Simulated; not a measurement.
The numbers below are computed, except where a source is named.
Question: The mean radii <r> (bohr) of the occupied orbitals of an atom or ion are listed with their occupations. Level of theory: non-relativistic Kohn-Sham, LB94 model potential, spin-polarised, spherical densities, point nucleus (a radial shooting solver on a logarithmic mesh with Libxc functionals).

| orbital | occ. | <r> |
|---|---|---|
| 1s down | 1 | 0.01643 |
| 1s up | 1 | 0.01643 |
| 2s down | 1 | 0.06873 |
| 2s up | 1 | 0.06873 |
| 2p down | 3 | 0.05793 |
| 2p up | 3 | 0.05793 |
| 3s up | 1 | 0.1711 |
| 3s down | 1 | 0.1711 |
| 3p up | 3 | 0.1622 |
| 3p down | 3 | 0.1622 |
| 3d up | 5 | 0.1405 |
| 3d down | 5 | 0.1405 |
| 4s up | 1 | 0.3659 |
| 4s down | 1 | 0.3659 |
| 4p up | 3 | 0.3652 |
| 4p down | 3 | 0.3653 |
| 4d up | 5 | 0.3613 |
| 4d down | 5 | 0.3614 |
| 4f up | 7 | 0.3478 |
| 4f down | 7 | 0.3479 |
| 5s up | 1 | 0.7563 |
| 5s down | 1 | 0.7554 |
| 5p up | 3 | 0.7891 |
| 5p down | 3 | 0.7879 |
| 5d up | 5 | 0.8785 |
| 5d down | 5 | 0.8761 |
| 6s up | 1 | 1.672 |
| 6s down | 1 | 1.678 |
| 6p up | 3 | 1.880 |
| 6p down | 3 | 1.892 |
| 5f up | 3 | 1.271 |
| 6d up | 1 | 2.741 |
| 7s up | 1 | 4.349 |
| 7s down | 1 | 4.479 |

Name the element and its charge. Open shells, if any, are filled with parallel spins first.

Answer: Z = 92, uranium, charge 0: U in [Rn] 5f3 6d1 7s2. The 1s radius gives Z: for a bare nucleus <r> = 1.5/Z, 0.0163 bohr for Z = 92, and screening makes it slightly larger (0.01643 here). The occupations add up to 92, and the charge is Z minus that.

The calculation behind this took 3.6 s of wall time on one thread (processor not recorded).
